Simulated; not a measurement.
Frontier orbitals of C₄H₁₀FGa, SMILES `C[CH2][Ga]([F])[CH2]C`.

Z-matrix (Å, degrees):
```
C
C 1 1.524
H 1 1.094 2 111.4
H 1 1.092 2 111.6 3 120.2
H 1 1.092 2 111.6 3 -120.5
Ga 2 1.967 1 114.5 3 178.0
H 2 1.097 1 110.8 3 57.1
H 2 1.096 1 111.2 3 -59.4
C 6 1.967 2 135.2 1 171.3
F 6 1.778 2 112.4 1 -8.6
C 9 1.525 6 114.5 2 171.1
H 9 1.097 6 106.8 2 -65.8
H 9 1.095 6 107.9 2 46.7
H 11 1.092 9 111.6 6 -61.8
H 11 1.092 9 111.6 6 57.4
H 11 1.094 9 111.4 6 177.9
```

The species carries charge 0 and has multiplicity 1. Correlated methods include outer-core shells of Ga, which these sets cover unevenly. Scalar relativity is left out up to krypton. All single points use the PBE0-D4/def2-TZVP geometry. It is one conformer, not always the lowest. Basis def2-TZVPP.

Orbital energies of one run (eV). Highest occupied ones, from the top: -6.29, -7.67, -8.27, -8.28, -8.37, -8.52, -9.11, -9.40, -9.64, -10.38, -10.77, -10.90, -11.20, -14.79. Empty: -1.66, -0.85, 0.22, 0.64, 1.21, 1.56.

Question: Which functional gave them?
A. BHLYP
B. HSE06 (plane-wave form)
C. LC-ωPBE
D. LDA (SPW92)

Answer: D. HOMO energies: LDA (SPW92) -6.29, BHLYP -8.48, LC-ωPBE -10.01, HSE06 -6.96 eV.

LC-ωPBE has ω = 0.4 bohr⁻¹.

Wall-clock times of runs on this molecule (16 atoms): LC-wPBE/def2-TZVPP single point, 6 s; PBE0-D4/def2-TZVPP single point, 7.5 s; PBE0-D4/def2-TZVP vibrational analysis, 9.2 min. They ran on 4 threads of Arm Neoverse V2. The hosts were shared with other jobs. The program was a development build.
